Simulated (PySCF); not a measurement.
Isomers of C4H9NOSi.

All values: wB97X-D/def2-SVPD (PySCF) at GFN2-xTB geometries, gas phase, one conformer each. Core orbitals are frozen in the response; Δα² is half the sum of the squared differences of the principal polarisabilities.

(1) Rank by polarisability anisotropy Δα, lowest first.
A. `[CH2:1]=[CH:2][SiH2:3][NH:4][C:5]([CH3:6])=[O:7]` with C1–C2–Si3–N4 24°, C2–Si3–N4–C5 180°, Si3–N4–C5–C6 -179°
B. `[CH2:1]=[N:2][C@H:3]1[CH2:4][CH2:5][SiH2:6][O:7]1` with C1–N2–C3–C4 -119°, N2–C3–C4–C5 87°, C3–C4–C5–Si6 33°, C4–C5–Si6–O7 -17°, C5–Si6–O7–C3 -5°
C. `[SiH3:1][O:2][C:3]1=[N:4][CH2:5][CH2:6][CH2:7]1` with Si1–O2–C3–N4 -1°
D. `[CH2:1]=[CH:2][CH2:3][NH:4][C:5](=[O:6])[SiH3:7]` with C1–C2–C3–N4 129°, C2–C3–N4–C5 122°, C3–N4–C5–O6 1°

(2) Rank by mean static polarisability, highest first.
A. `[CH2:1]=[CH:2][CH2:3][NH:4][C:5](=[O:6])[SiH3:7]` with C1–C2–C3–N4 129°, C2–C3–N4–C5 122°, C3–N4–C5–O6 1°
B. `[CH2:1]=[CH:2][SiH2:3][NH:4][C:5]([CH3:6])=[O:7]` with C1–C2–Si3–N4 24°, C2–Si3–N4–C5 180°, Si3–N4–C5–C6 -179°
C. `[CH2:1]=[N:2][C@H:3]1[CH2:4][CH2:5][SiH2:6][O:7]1` with C1–N2–C3–C4 -119°, N2–C3–C4–C5 87°, C3–C4–C5–Si6 33°, C4–C5–Si6–O7 -17°, C5–Si6–O7–C3 -5°

## Answers

(1) B (2.50 Å³), C (3.97 Å³), A (4.79 Å³), D (6.74 Å³).

(2) A (13.31 Å³), B (12.41 Å³), C (11.65 Å³).

All values together:

```
             SMILES  μ (D)  HOMO (eV)  LUMO (eV)  α (Å³)  Δα (Å³)
    O=CN1CCC[SiH2]1   4.29      -9.27       1.96   11.84     3.75
   C=CCNC(=O)[SiH3]   3.47      -8.90       1.41   13.31     6.74
   C=C[SiH2]NC(C)=O   3.81      -9.53       1.22   12.41     4.79
C=N[C@H]1CC[SiH2]O1   1.32      -9.27       1.49   11.65     2.50
    [SiH3]OC1=NCCC1   1.40      -9.26       2.01   11.86     3.97
```

Conformers: `[O:1]=[CH:2][N:3]1[CH2:4][CH2:5][CH2:6][SiH2:7]1` with O1–C2–N3–C4 179°, C2–N3–C4–C5 156°, N3–C4–C5–C6 41°, C4–C5–C6–Si7 -39°, C5–C6–Si7–N3 22°; `[CH2:1]=[CH:2][CH2:3][NH:4][C:5](=[O:6])[SiH3:7]` with C1–C2–C3–N4 129°, C2–C3–N4–C5 122°, C3–N4–C5–O6 1°; `[CH2:1]=[CH:2][SiH2:3][NH:4][C:5]([CH3:6])=[O:7]` with C1–C2–Si3–N4 24°, C2–Si3–N4–C5 180°, Si3–N4–C5–C6 -179°; `[CH2:1]=[N:2][C@H:3]1[CH2:4][CH2:5][SiH2:6][O:7]1` with C1–N2–C3–C4 -119°, N2–C3–C4–C5 87°, C3–C4–C5–Si6 33°, C4–C5–Si6–O7 -17°, C5–Si6–O7–C3 -5°; `[SiH3:1][O:2][C:3]1=[N:4][CH2:5][CH2:6][CH2:7]1` with Si1–O2–C3–N4 -1°.

Cost: 5 timed runs behind this (TDDFT wB97X-D/def2-SVPD; inputs of 16 atoms) took 40 to 94 s of wall time each (median 68 s), on one thread of various Arm Neoverse and Intel Xeon processors. The hosts were shared with other jobs, which can slow a run.
